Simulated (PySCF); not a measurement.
An unknown is described by computed data only.

Elements present: C, H, N and Si. Monoisotopic mass: 105.0430 u.

- Polarisability: 92.3 au [CAM-B3LYP/def2-SVPD]
- UV, first state: lowest singlet excitation: 5.73 eV (216 nm, f = 0.002) [TDDFT CAM-B3LYP/def2-SVPD]
- XPS: Si2p3/2 106.1, Si2p3/2 106.3, C1s 290.1, C1s 291.5, N1s 404.3, Si1s 1845.8, Si1s 1846.1 eV [ΔSCF SCAN, pcX-2 on the ionised atom, pcseg-1 elsewhere, spin-free X2C, 2p3/2 from a spin–orbit splitting computed afterwards within the 2p shell]
- 13C NMR: chemical shifts (computed TMS as zero) by class: 38.0 (1 C), -10.3 (1 C) ppm [GIAO KT2/pcSseg-2]
- Rotational structure: rotational constants A, B, C: 5.355, 1.415, 1.235 GHz [PBE0-D3(BJ)/def2-SVP]
- Dipole: 1.17 D [CAM-B3LYP/def2-SVPD]

Gas-phase values; electronic properties from PySCF, density fitting. Levels stand in brackets. Isolated species at its PBE0-D3(BJ)/def2-SVP geometry (one conformer only). Each NMR value is the plain mean over a class of atoms that symmetry, rotation or inversion makes alike.

**Question.** Which formula fits the mass and the elements?

**Answer.** C2H11NSi2 (calculated 105.0430). No other formula that holds each of these elements comes within 0.0003 u with a fitting electron parity and a possible valence count.

**Question.** Propose a structure and show how it fits.

**Answer.** Numbering: `[CH3:1][NH:2][SiH2:3][SiH2:4][CH3:5]`. Its formula, C2H11NSi2, gives 0 degrees of unsaturation, so no ring and no π bond. 2 carbons fall into 2 classes; from least to most shielded: N-methyl carbon [C1] (38.0 ppm), Si-methyl carbon [C5] (-10.3 ppm). The core levels belong to: Si2p3/2 106.1 eV, SiH2 silicon [Si4]; Si2p3/2 106.3 eV, SiH2 silicon [Si3]; C1s 290.1 eV, Si-methyl carbon [C5]; C1s 291.5 eV, N-methyl carbon [C1]; N1s 404.3 eV, silicon-bound nitrogen [N2]; Si1s 1845.8 eV, SiH2 silicon [Si4]; Si1s 1846.1 eV, SiH2 silicon [Si3]. The optimised geometry has point group C1 and is an asymmetric top. Structure: `CN[SiH2][SiH2]C`. Computed isomers that give other values at the same levels: `NCC([SiH3])[SiH3]` (core binding energies: Si2p3/2 106.6 (×2), C1s 289.8, C1s 291.6, N1s 405.0, Si1s 1846.4 (×2) eV); `CC[SiH2]N[SiH3]` (13C chemical shifts (computed TMS as zero) by class: 14.1 (1 C), 7.2 (1 C) ppm); `C[SiH](C)[SiH2]N` (13C chemical shifts (computed TMS as zero) by class: -5.6 (2 C) ppm). The assignments are read from this structure; whether some other isomer fits the data as well wasn't checked.

Conformer computed: `[CH3:1][NH:2][SiH2:3][SiH2:4][CH3:5]`: C1–N2–Si3–Si4 -166°, N2–Si3–Si4–C5 60°.

Timing: 7 timed runs behind this (inputs of 16 atoms) took 37 s to 1.8 min of wall time each (median 65 s), on one thread of Arm Neoverse V2. For example: KT2/pcSseg-2 NMR shielding (3 runs), 58 to 66 s each; PBE0-D3(BJ)/def2-SVP geometry optimisation, 85 s; TDDFT CAM-B3LYP/def2-SVPD, 1.8 min. Each time covers all that its run computed. The hosts were shared with other jobs.
